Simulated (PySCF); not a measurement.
**Electron correlation in Bi⁻ (bismuth, charge -1)**

[Xe] 4f14 5d10 6s2 6p4, high-spin 3P determinant. Computed with PySCF 2.14 in def2-QZVPPD with the def2 core potential (60 electrons), with a scalar-relativistic core potential. Frozen: 5s2 5p6 5d10; 6 electrons correlated.

```json
{"level": "CCSD", "correlation energy (mhartree)": "-95.03"}
{"level": "(T)", "correlation energy (mhartree)": "-3.99"}
{"level": "CCSD(T)", "correlation energy (mhartree)": "-99.02"}
```

Diagnostics: T1 = 0.0090, D1 = 0.0218, largest double amplitude 0.048.

Spin-orbit coupling is strong in this species (close to jj coupling), so the high-spin LS determinant is a model state, not a physical level.

Cost of the coupled-cluster step: about 23 core-seconds, for 6 correlated electrons.

Spin-orbit coupling is strong in this species, so the high-spin LS determinant is a model state.
